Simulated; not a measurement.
`F[SiH2][AlH][GeH3]` + `CSSS` → `F[SiH2]SS` + `C[S][AlH][GeH3]`  (formal exchange of groups at the Si–Al bond)

Isolated molecules relaxed with PBE0-D4/def2-TZVP; ΔE leaves out vibrations. CCSD(T)/CBS adds triple-zeta CCSD(T) − MP2 to the extrapolated MP2 energy (def2 sets, frozen cores). DFT in def2-TZVPP. B3LYP here is the variant with VWN-RPA as its local correlation; programs differ in this. For Ge outer-core shells are correlated without core-valence functions, which leaves a few kJ/mol of doubt a bond. Scalar relativity is left out up to krypton. One conformer a species, not always the lowest.

Problem. Is it downhill or uphill in electronic energy at CCSD(T)/CBS, and by how much? (Estimate.)

Solution. Computed: Downhill: ΔE = -46.4 kcal/mol.

Problem. What do these levels give: PBE, r2SCAN, B3LYP, MP2/def2-TZVPP, CCSD(T)/def2-TZVPP, CCSD/CBS(def2)? (An estimate is asked.)

Solution. The calculation gave: PBE -39.5, r2SCAN -44.2, B3LYP -42.0, MP2/def2-TZVPP -50.0, CCSD(T)/def2-TZVPP -47.2, CCSD/CBS(def2) -46.5 kcal/mol.

Largest T1 diagnostic among the species: 0.014.

The D4 term adds −0.9 kcal/mol with B3LYP and −0.4 kcal/mol with PBE0; it sums over pairs of atoms, weighted by their polarisabilities, and B3LYP, whose exchange is more repulsive, gets the larger term. From PBE to PBE0 (25 % exact exchange), in def2-TZVPP and without D4, ΔE moves by −3.2 kcal/mol.

Wall-clock times of runs on species here (7 to 11 atoms): PBE0-D4/def2-TZVPP single point (4 runs), 3.5 to 5.5 s each; CCSD(T)/def2-TZVPP single point (4 runs), 55 s to 2.8 min each. They ran on 2 to 4 threads of various Arm Neoverse and Intel Xeon processors. The hosts were shared, so the times are rough. The program was a development build.
